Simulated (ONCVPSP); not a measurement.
## Building the ONCV potential for U (Z = 92) (PBEsol, scalar-relativistic).

Input for ONCVPSP 4.0.1:

```
# ATOM AND REFERENCE CONFIGURATION
# atsym  z   nc   nv     iexc    psfile
  U 92.00   13    6  -116133      upf
#
#   n    l    f
    1    0    2.00
    2    0    2.00
    2    1    6.00
    3    0    2.00
    3    1    6.00
    3    2   10.00
    4    0    2.00
    4    1    6.00
    4    2   10.00
    4    3   14.00
    5    0    2.00
    5    1    6.00
    5    2   10.00
    5    3    3.00
    6    0    2.00
    6    1    6.00
    6    2    1.00
    7    0    1.50
    7    1    0.50
#
# PSEUDOPOTENTIAL AND OPTIMIZATION
# lmax
    3
#
#   l,   rc,      ep,       ncon, nbas, qcut
    0    2.70    0.00    4    8    5.70
    1    2.50    0.00    3    6    6.30
    2    4.00    0.00    3    8    4.70
    3    1.30    0.00    3    7    7.40
#
# LOCAL POTENTIAL
# lloc, lpopt,  rc(5),   dvloc0
    4    5    1.00    6.00
#
# VANDERBILT-KLEINMAN-BYLANDER PROJECTORs
# l, nproj, debl
    0    2    2.70
    1    2    1.60
    2    2    3.10
    3    2    2.10
#
# MODEL CORE CHARGE
# icmod, fcfact, rcfact
    2    0.35    0.65
#
# LOG DERIVATIVE ANALYSIS
# epsh1, epsh2, depsh
   -3.00    5.00    0.02
#
# OUTPUT GRID
# rlmax, drl
    6.00    0.01
#
# TEST CONFIGURATIONS
# ncnf
    4
# nvcnf
#   n    l    f
    6
    5    3    3.00
    6    0    2.00
    6    1    6.00
    6    2    1.00
    7    0    2.00
    7    1    0.00
#
    6
    5    3    3.00
    6    0    2.00
    6    1    6.00
    6    2    1.00
    7    0    1.00
    7    1    0.00
#
    6
    5    3    3.00
    6    0    2.00
    6    1    6.00
    6    2    1.00
    7    0    0.00
    7    1    0.00
#
    6
    5    3    2.00
    6    0    2.00
    6    1    6.00
    6    2    1.00
    7    0    2.00
    7    1    0.00
#
```

Command:

```bash
oncvpsp.x < U.dat > U.out
```

Resulting log (shortened: citation, most of the input echo, consistency checks and plot data are left out):

```
ONCVPSP  (Optimized Norm-Conservinng Vanderbilt PSeudopotential)
scalar-relativistic version 4.0.1

#   n    l    f        energy (Ha)
    1    0    2.00    -4.2656470E+03
    2    0    2.00    -7.9759661E+02
    2    1    6.00    -6.6224566E+02
    3    0    2.00    -2.0139124E+02
    3    1    6.00    -1.6384173E+02
    3    2   10.00    -1.3137244E+02
    4    0    2.00    -5.1326833E+01
    4    1    6.00    -3.9067689E+01
    4    2   10.00    -2.6767559E+01
    4    3   14.00    -1.3726432E+01
    5    0    2.00    -1.1427956E+01
    5    1    6.00    -7.6380907E+00
    5    2   10.00    -3.6619919E+00
    5    3    3.00    -1.4959348E-01
    6    0    2.00    -1.7875678E+00
    6    1    6.00    -8.8112988E-01
    6    2    1.00    -1.0670568E-01
    7    0    1.50    -1.7326219E-01
    7    1    0.50    -5.4478117E-02

Reference configufation results
  iterations    28
  all-electron total energy (Ha)   -2.79721691D+04

Begin loop to  construct optimized pseudo wave functions
and semi-local pseudopoentials for all angular momenta

Calculating optimized projector #   1

 for l=   0

    Fraction of norm inside rc  0.985593
    Optimizing pswf for qcut=   5.69 a_B^-1,  ecut=  16.21 Ha
    Residual kinetic energy error=  1.61D-08 Ha

    Energy error per electron        Cutoff
         Ha          eV             Ha
         0.01000     0.27211        6.20
         0.00100     0.02721        8.78
         0.00010     0.00272       10.81
         0.00001     0.00027       12.53

Calculating optimized projector #   2

 for l=   0

    Fraction of norm inside rc  0.145409
    Optimizing pswf for qcut=   5.69 a_B^-1,  ecut=  16.21 Ha
    Residual kinetic energy error=  4.09D-08 Ha

    Energy error per electron        Cutoff
         Ha          eV             Ha
         0.01000     0.27211        5.00
         0.00100     0.02721        8.62
         0.00010     0.00272       10.99
         0.00001     0.00027       12.87

Calculating optimized projector #   1

 for l=   1

    Fraction of norm inside rc  0.871289
    Optimizing pswf for qcut=   6.30 a_B^-1,  ecut=  19.87 Ha
    Residual kinetic energy error=  6.89D-08 Ha

    Energy error per electron        Cutoff
         Ha          eV             Ha
         0.01000     0.27211        7.58
         0.00100     0.02721       11.30
         0.00010     0.00272       13.89
         0.00001     0.00027       15.91

Calculating optimized projector #   2

 for l=   1

    Fraction of norm inside rc  0.032188
    Optimizing pswf for qcut=   6.30 a_B^-1,  ecut=  19.87 Ha
    Residual kinetic energy error=  8.44D-09 Ha

    Energy error per electron        Cutoff
         Ha          eV             Ha
         0.01000     0.27211        2.50
         0.00100     0.02721        8.22
         0.00010     0.00272       11.90
         0.00001     0.00027       14.52

   Wellstate for l =  2  n = 11
     eigenvalue =   2.9933
     asymptotic potential =   3.4933
     half-point radius =  7.1850

Calculating optimized projector #   1

 for l=   2

    Fraction of norm inside rc  0.768863
    Optimizing pswf for qcut=   4.70 a_B^-1,  ecut=  11.05 Ha
    Residual kinetic energy error=  6.00D-11 Ha

    Energy error per electron        Cutoff
         Ha          eV             Ha
         0.01000     0.27211        3.40
         0.00100     0.02721        4.80
         0.00010     0.00272        6.07
         0.00001     0.00027        7.07

Calculating optimized projector #   2

 for l=   2

    Fraction of norm inside rc  0.189905
    Optimizing pswf for qcut=   4.70 a_B^-1,  ecut=  11.05 Ha
    Residual kinetic energy error=  3.06D-07 Ha

    Energy error per electron        Cutoff
         Ha          eV             Ha
         0.01000     0.27211        5.75
         0.00100     0.02721        7.54
         0.00010     0.00272        8.51
         0.00001     0.00027        9.18

   Wellstate for l =  3  n =  6
     eigenvalue =   1.9504
     asymptotic potential =   2.4504
     half-point radius =  2.4745

Calculating optimized projector #   1

 for l=   3

    Fraction of norm inside rc  0.483832
    Optimizing pswf for qcut=   7.41 a_B^-1,  ecut=  27.49 Ha
    Residual kinetic energy error=  4.16D-02 Ha

    Energy error per electron        Cutoff
         Ha          eV             Ha
         0.01000     0.27211       53.49
         0.00100     0.02721      133.95

Calculating optimized projector #   2

 for l=   3

    Fraction of norm inside rc  0.173494
    Optimizing pswf for qcut=   7.41 a_B^-1,  ecut=  27.49 Ha
    Residual kinetic energy error=  5.68D-02 Ha

    Energy error per electron        Cutoff
         Ha          eV             Ha
         0.01000     0.27211       34.32
         0.00100     0.02721       85.72
         0.00010     0.00272      209.28

Construct Vanderbilt / Kleinmman-Bylander projectors

B matrix Hermiticity error, ll=   0
   1   2    1.5864E-04

  Orthonormal projector coefficients  1.3338E+01  1.1038E+00

B matrix Hermiticity error, ll=   1
   1   2    4.2973E-05

  Orthonormal projector coefficients  9.8919E+00  7.4541E-01

B matrix Hermiticity error, ll=   2
   1   2    1.2478E-04

  Orthonormal projector coefficients  6.6365E+00  6.1816E-01

B matrix Hermiticity error, ll=   3
   1   2    4.9985E-04

  Orthonormal projector coefficients -1.8104E+01 -5.5925E+00

Model core correction analysis
  based on d2Exc/dn_idn_j

d2excae - all-electron derivatives

   -1.467384D-02   -1.579842D-02   -1.284996D-02   -5.764743D-03
   -3.098619D-03   -1.085313D-03
   -1.579815D-02   -2.225333D-02   -1.789460D-02   -5.098191D-03
   -1.560819D-03   -7.743198D-04
   -1.284968D-02   -1.789457D-02   -1.959232D-02   -9.875655D-03
   -3.455085D-03   -9.053431D-04
   -5.764338D-03   -5.098120D-03   -9.875412D-03   -1.692066D-02
   -1.659020D-02   -9.201481D-03
   -3.097925D-03   -1.560704D-03   -3.454491D-03   -1.658585D-02
   -2.317936D-02   -1.666026D-02
   -1.084701D-03   -7.743362D-04   -9.051728D-04   -9.191461D-03
   -1.664733D-02   -2.655797D-02

d2excps - pseudofunction derivatives with no core correction

   -3.119031D-02   -2.848937D-02   -1.922621D-02   -6.876137D-03
   -4.200836D-03   -1.519517D-03
   -2.848922D-02   -3.288347D-02   -2.068097D-02   -5.916004D-03
   -2.698926D-03   -9.930108D-04
   -1.922674D-02   -2.068134D-02   -2.146450D-02   -1.038490D-02
   -3.751762D-03   -1.038853D-03
   -6.875869D-03   -5.916002D-03   -1.038465D-02   -1.693048D-02
   -1.666959D-02   -9.247046D-03
   -4.200290D-03   -2.699320D-03   -3.751162D-03   -1.666525D-02
   -2.328455D-02   -1.668188D-02
   -1.518967D-03   -9.930635D-04   -1.038688D-03   -9.237023D-03
   -1.666895D-02   -2.656892D-02

rms 2nd derivative error    4.767767E-03

amplitude prefactor, scale prefactor
   11.5985    1.1522

d2excps - pseudofunction derivatives with core correction

   -1.794773D-02   -1.758820D-02   -1.464927D-02   -6.295563D-03
   -3.208727D-03   -1.191561D-03
   -1.758813D-02   -1.915357D-02   -1.659443D-02   -5.420970D-03
   -1.435779D-03   -6.989112D-04
   -1.464900D-02   -1.659424D-02   -1.966183D-02   -1.021737D-02
   -3.403628D-03   -9.002958D-04
   -6.295168D-03   -5.420897D-03   -1.021713D-02   -1.695502D-02
   -1.662540D-02   -9.227417D-03
   -3.208033D-03   -1.435648D-03   -3.403026D-03   -1.662105D-02
   -2.316520D-02   -1.665712D-02
   -1.190954D-03   -6.989154D-04   -9.001249D-04   -9.217395D-03
   -1.664419D-02   -2.655952D-02

rms 2nd derivative error    1.023351E-03

Pseudoatom total energy  -51.853504

Diagnostic tests using Vanderbilt-Kleinman-Bylander pseudopotentials
  1 or more projectors used as specified by nproj input data

   l    rcore       rmatch      e in        delta e   norm test  slope test

   0   2.7074092   2.7896120  -1.7875678   0.0000008   1.0001568   1.0001444
   0   2.7074092   2.7896120  -0.1732622   0.0000005   1.0000197   1.0000154

   1   2.5048409   2.5808933  -0.8811299  -0.0000010   1.0001027   1.0001065
   1   2.5048409   2.5808933  -0.0544781   0.0000010   1.0000336   1.0000248

   2   4.0180989   4.1400971  -0.1067057  -0.0000004   1.0000158   1.0000159
   2   4.0180989   4.1400971   2.9932943   0.0000285   0.9998278   0.9998278

   3   1.3049692   1.3445908  -0.1495935  -0.0004804   0.9999563   0.9981896
   3   1.3049692   1.3445908   1.9504065  -0.0002965   1.0003944   1.0003944

 Testing for bound ghosts
   n   l    E NL Schr. Eq   E Basis Diag.   E Cutoff

       0                       -9.431878     36.27  WARNING - GHOST(-)
   1   0       -1.787567       -1.787516     36.27
   2   0       -0.173262       -0.167419     36.27

       1                       -2.686498     24.84  WARNING - GHOST(-)
   2   1       -0.881131       -0.881048     24.84
   3   1       -0.054477       -0.003984     24.84

   3   2       -0.106706       -0.106614     21.36

   4   3       -0.150074       -0.135233    173.46

 Testing for highly-localized positive-energy ghosts
       l    <radius>/rc     E Basis Diag.   E Cutoff

       2        0.179452        2.800488     21.36  WARNING - GHOST(+)

Test configuration 0

   n   l     f        eae           eps        diff
   1   0  2.0000-4265.64701059
   2   0  2.0000 -797.59661153
   2   1  6.0000 -662.24565565
   3   0  2.0000 -201.39123703
   3   1  6.0000 -163.84172670
   3   2 10.0000 -131.37243865
   4   0  2.0000  -51.32683285
   4   1  6.0000  -39.06768935
   4   2 10.0000  -26.76755891
   4   3 14.0000  -13.72643207
   5   0  2.0000  -11.42795637
   5   1  6.0000   -7.63809074
   5   2 10.0000   -3.66199186
   5   3  3.0000   -0.14959348   -0.15007390   -4.80D-04
   6   0  2.0000   -1.78756780   -1.78756699    8.18D-07
   6   1  6.0000   -0.88112988   -0.88113092   -1.04D-06
   6   2  1.0000   -0.10670568   -0.10670605   -3.69D-07
   7   0  1.5000   -0.17326219   -0.17326169    4.98D-07
   7   1  0.5000   -0.05447812   -0.05447715    9.71D-07

    Total energies and differences
      AE_ref= -2.79721691D+04  AE_tst= -2.79721691D+04  dif=  0.00D+00
      PS_ref= -5.18535041D+01  PS_tst= -5.18535041D+01  dif= -7.11D-14
      PSP excitation error=  7.11D-14

Test configuration 1

   n   l     f        eae           eps        diff
   1   0  2.0000-4265.62058455
   2   0  2.0000 -797.57042949
   2   1  6.0000 -662.21947878
   3   0  2.0000 -201.36514477
   3   1  6.0000 -163.81563523
   3   2 10.0000 -131.34634962
   4   0  2.0000  -51.30068439
   4   1  6.0000  -39.04153869
   4   2 10.0000  -26.74141225
   4   3 14.0000  -13.70029885
   5   0  2.0000  -11.40180278
   5   1  6.0000   -7.61192211
   5   2 10.0000   -3.63578597
   5   3  3.0000   -0.12358860   -0.12386959   -2.81D-04
   6   0  2.0000   -1.76086273   -1.76068411    1.79D-04
   6   1  6.0000   -0.85468467   -0.85476300   -7.83D-05
   6   2  1.0000   -0.08628053   -0.08634045   -5.99D-05
   7   0  2.0000   -0.15679805   -0.15678029    1.78D-05

    Total energies and differences
      AE_ref= -2.79721691D+04  AE_tst= -2.79722276D+04  dif= -5.85D-02
      PS_ref= -5.18535041D+01  PS_tst= -5.19120412D+01  dif= -5.85D-02
      PSP excitation error=  2.44D-05

Test configuration 2

   n   l     f        eae           eps        diff
   1   0  2.0000-4265.84484760
   2   0  2.0000 -797.79372118
   2   1  6.0000 -662.44279156
   3   0  2.0000 -201.58805245
   3   1  6.0000 -164.03854438
   3   2 10.0000 -131.56924097
   4   0  2.0000  -51.52368708
   4   1  6.0000  -39.26454471
   4   2 10.0000  -26.96440033
   4   3 14.0000  -13.92324456
   5   0  2.0000  -11.62472099
   5   1  6.0000   -7.83488017
   5   2 10.0000   -3.85881061
   5   3  3.0000   -0.34602855   -0.34676397   -7.35D-04
   6   0  2.0000   -1.98484452   -1.98509940   -2.55D-04
   6   1  6.0000   -1.07845696   -1.07840771    4.92D-05
   6   2  1.0000   -0.29054980   -0.29046422    8.56D-05
   7   0  1.0000   -0.34268850   -0.34270793   -1.94D-05

    Total energies and differences
      AE_ref= -2.79721691D+04  AE_tst= -2.79719797D+04  dif=  1.89D-01
      PS_ref= -5.18535041D+01  PS_tst= -5.16639990D+01  dif=  1.90D-01
      PSP excitation error= -1.14D-04

Test configuration 3

   n   l     f        eae           eps        diff
   1   0  2.0000-4266.10411600
   2   0  2.0000 -798.05164895
   2   1  6.0000 -662.70074455
   3   0  2.0000 -201.84534402
   3   1  6.0000 -164.29583469
   3   2 10.0000 -131.82652323
   4   0  2.0000  -51.78105241
   4   1  6.0000  -39.52190531
   4   2 10.0000  -27.22173119
   4   3 14.0000  -14.18050880
   5   0  2.0000  -11.88179683
   5   1  6.0000   -8.09196070
   5   2 10.0000   -4.11590916
   5   3  3.0000   -0.60116752   -0.60261634   -1.45D-03
   6   0  2.0000   -2.24256016   -2.24352127   -9.61D-04
   6   1  6.0000   -1.33422409   -1.33403488    1.89D-04
   6   2  1.0000   -0.52032142   -0.52002029    3.01D-04

    Total energies and differences
      AE_ref= -2.79721691D+04  AE_tst= -2.79715374D+04  dif=  6.32D-01
      PS_ref= -5.18535041D+01  PS_tst= -5.12215056D+01  dif=  6.32D-01
      PSP excitation error= -3.97D-04

Test configuration 4

   n   l     f        eae           eps        diff
   1   0  2.0000-4266.06104533
   2   0  2.0000 -798.02096802
   2   1  6.0000 -662.66928663
   3   0  2.0000 -201.82720329
   3   1  6.0000 -164.27762976
   3   2 10.0000 -131.80781948
   4   0  2.0000  -51.76011950
   4   1  6.0000  -39.50047313
   4   2 10.0000  -27.20027977
   4   3 14.0000  -14.16041769
   5   0  2.0000  -11.85691584
   5   1  6.0000   -8.06289021
   5   2 10.0000   -4.07731614
   5   3  2.0000   -0.51527503   -0.51567354   -3.99D-04
   6   0  2.0000   -2.14640152   -2.15514349   -8.74D-03
   6   1  6.0000   -1.20848163   -1.20862117   -1.40D-04
   6   2  1.0000   -0.36158856   -0.36019773    1.39D-03
   7   0  2.0000   -0.38742065   -0.38793263   -5.12D-04

    Total energies and differences
      AE_ref= -2.79721691D+04  AE_tst= -2.79719142D+04  dif=  2.55D-01
      PS_ref= -5.18535041D+01  PS_tst= -5.16001343D+01  dif=  2.53D-01
      PSP excitation error=  1.53D-03
```

Note: ghosts flagged at negative energy: s at -256.7 eV, p at -73.1 eV; GHOST(+) flagged for d at 76.2 eV. A true bound ghost makes a file unfit for plane-wave use.

The run took about 5.8 s on one core of a shared server CPU.
